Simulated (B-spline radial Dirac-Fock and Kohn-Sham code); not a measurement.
These are calculated numbers from a radial finite-basis atomic code; the model is Dirac-Fock energy differences between relaxed states, corrected for Breit and QED terms. Free neutral atoms.

**Question.** Order these X-ray lines by photon energy, lowest first.
A. Fr Lη
B. Po Lγ5
C. Dy Lγ1
D. Pt Lβ3
E. Dy Lβ15
F. Lu Lγ3

**Answer.** E (7622.1 eV), C (8413.1 eV), F (10513.2 eV), D (11236.0 eV), A (13246.0 eV), B (15242.8 eV).
